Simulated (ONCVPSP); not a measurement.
# Pu (Z = 94): from the effect back to the setting (ONCV)

Base potential:

* Element: plutonium
* Generator: ONCVPSP 4.0.1
* Type: optimised norm-conserving Vanderbilt (ONCV)
* Functional: PBE
* Relativity: scalar-relativistic
* Frozen core: [Xe] 4f14 5d10
* Valence charge: 16
* Reference configuration: 5f5 6s2 6p6 6d1 7s2
* Partial waves: 6s+7s: rc 2.70 bohr, ncon 3, nbas 8, qcut 5.7 1/bohr, 2 projectors; 6p: rc 1.65 bohr, ncon 4, nbas 7, qcut 5.1 1/bohr, 2 projectors, debl 3.9 Ha; 6d: rc 4.00 bohr, ncon 3, nbas 7, qcut 4.6 1/bohr, 2 projectors, debl 3.6 Ha; 5f: rc 1.15 bohr, ncon 4, nbas 7, qcut 11.1 1/bohr, 2 projectors, debl 3.9 Ha
* Local potential: polynomial inside 0.90 bohr (lpopt 4, dvloc0 4 Ha)
* Core correction: Teter function, fcfact 2, rcfact 1.15

Cutoffs, loose and tight: the cutoffs (Ha) at which the residual kinetic energy of the hardest occupied pseudo-wave falls to 1 and 0.1 mHa per electron. They do not see the model core or the augmentation charge, which bear on the density cutoff. Test errors are all-electron minus pseudo excitation energies from the reference, over the configurations 5f6 6s2 6p6 6d0 7s2; 5f6 6s2 6p6 6d0 7s1; 5f6 6s2 6p6 6d0 7s0; 5f6 6s2 6p6 6d0 7s1 7p1; variants that change the core or the reference have their own tests.

Only the scale of all radii but the core radius (base = 1) is moved:

| scale of all radii but the core radius (base = 1) | cutoff, loose | cutoff, tight | bound ghosts | largest test error (meV) |
| --- | --- | --- | --- | --- |
| 0.77 | 225 Ha | 267 Ha | s, p, d | -106 |
| 0.84 | 155 Ha | 212 Ha | s, p, d | 4 of 4 tests not solved or not reliable |
| 0.92 | 71 Ha | 167 Ha | s, p | 4 of 4 tests not solved or not reliable |
| 1.06 | 57 Ha | 89 Ha | s | -95 |
| 1.13 | 54 Ha | 64 Ha | s | -114 |
| 1.2 | 52 Ha | 58 Ha | s | -106 |
| 1.27 | 50 Ha | 56 Ha | s | 3 of 4 tests not solved or not reliable |
| 1.32 | 48 Ha | 54 Ha | none | -127 |

One more run gave cutoff, loose: 60 Ha; cutoff, tight: 135 Ha; bound ghosts: s; largest test error (meV): -90 over the solved tests; 1 of 4 tests not solved or not reliable. Which value of the scale of all radii but the core radius (base = 1) was used?

0.99. The loose cutoff moves one way along this sweep, from 225 Ha at 0.77 to 48 Ha at 1.32, which places the run between 0.92 and 1.06.

Cost: 10 timed runs behind this took 5.8 to 11 s of wall time each (median 7.9 s), on one thread (processor not recorded).
